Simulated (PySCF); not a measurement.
Intended: H3Cl3OSiTi, singlet, at a GFN2-xTB geometry (such geometries of metal compounds can be far from the true shape), M06L/STO-3G (PySCF).

Here is a job for PySCF.
```python
from pyscf import gto, scf, dft

mol = gto.Mole()
mol.atom = '''
    Ti   -0.190886    0.171345    0.167055
    Cl    0.102734    2.251626   -0.157005
    Cl    0.050074   -0.157095    2.253406
    Cl   -2.230463   -0.229565   -0.278133
    O     0.860455   -0.772371   -0.753031
    Si    1.874933   -1.682997   -1.640855
    H     3.062994   -1.903262   -0.803899
    H     2.171792   -0.901433   -2.849795
    H     1.152149   -2.928412   -1.935859
'''
mol.basis = 'sto-3g'
mol.charge = 1
mol.spin = 0
mol.verbose = 4
mol.build()

mf = dft.RKS(mol)
mf.xc = 'm06l'
mf.kernel()
mf.analyze()
```

Output, abridged:

```
Traceback (most recent call last):
  File "input.py", line 19, in <module>
  File "site-packages/pyscf/gto/mole.py", line 2604, in build
  File "site-packages/pyscf/gto/mole.py", line 2392, in nelec
RuntimeError: Electron number 97 and spin 0 are not consistent
Note mol.spin = 2S = Nalpha - Nbeta, not 2S+1
```

Question: Why isn't this the intended calculation, and what should change?

Answer: The charge was typed as 1. The program stops before any SCF cycle: `RuntimeError: Electron number 97 and spin 0 are not consistent`. Mend: charge=0.
```diff
 mol.basis = 'sto-3g'
-mol.charge = 1
+mol.charge = 0
 mol.spin = 0
```
The mended run converges to -2568.87112 Eh.
